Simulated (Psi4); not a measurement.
A dimer, F2 ··· ClF (SMILES FF and FCl); the first 2 atoms form monomer A.

```
4

F      0.6982     0.0000     0.0000
F     -0.6982     0.0000     0.0000
F      0.6870     2.9175    -0.5024
Cl     2.2888     3.2703    -0.5504
```

What interaction energy does SAPT0/jun-cc-pVDZ, frozen core run with Psi4 give, and which attractive term is the largest?

Total 0.27 kJ/mol: electrostatics -0.62, exchange 2.18, induction -0.08, dispersion -1.22. The most attractive term is dispersion.
